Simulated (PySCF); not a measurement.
Diatomic anions of Si with the halogens

MP2 with double-zeta basis sets in PySCF, for the lowest determinant that a PBE0 search found; no spin–orbit coupling. De refers to high-spin ground-configuration atoms (the charge goes to the atom of lower measured ionisation energy or higher electron affinity, which is not always the lowest computed limit).

| M | basis | reference, frozen orbitals | charged atom | state (unpaired electrons) | Re (Å) | ωe (cm⁻¹) | De (eV) |
| --- | --- | --- | --- | --- | --- | --- | --- |
| F | def2-SVPD | UHF, 6 | F− | triplet (π ↑↑) | 1.794 | 580 | 2.79 |
| Cl | def2-SVPD | UHF, 10 | Cl− | triplet (π ↑↑) | 2.338 | 316 | 1.56 |
| I | def2-SVPD | UHF, 9 | I− | triplet (π ↑↑) | 2.742 | 210 | 1.19 |
| At | def2-SVPD | UHF, 9 | At− | triplet (π ↑↑) | 2.853 | 197 | n/a |

The shortest bond is that of SiF⁻ (1.794 Å), the longest that of SiAt⁻ (2.853 Å).

Down a group the atoms grow and get heavier, so bonds lengthen and wavenumbers fall; this series shows no clear exception.

Correlated steps freeze the inner cores (6 to 10 orbitals); shallow outer-core shells are correlated. Correlated levels converge slowly with the basis: in double zeta they bind strong bonds too weakly, by up to about 1 eV, and carry superposition errors of some tenths. Spin–orbit coupling is left out, which matters for elements this heavy, above all for dissociation energies. For an ion De counts to the pair picked by the measured ionisation energies or electron affinities, which need not be the lowest pair at this level. States were picked by a PBE0 search and need not be the measured ground states.
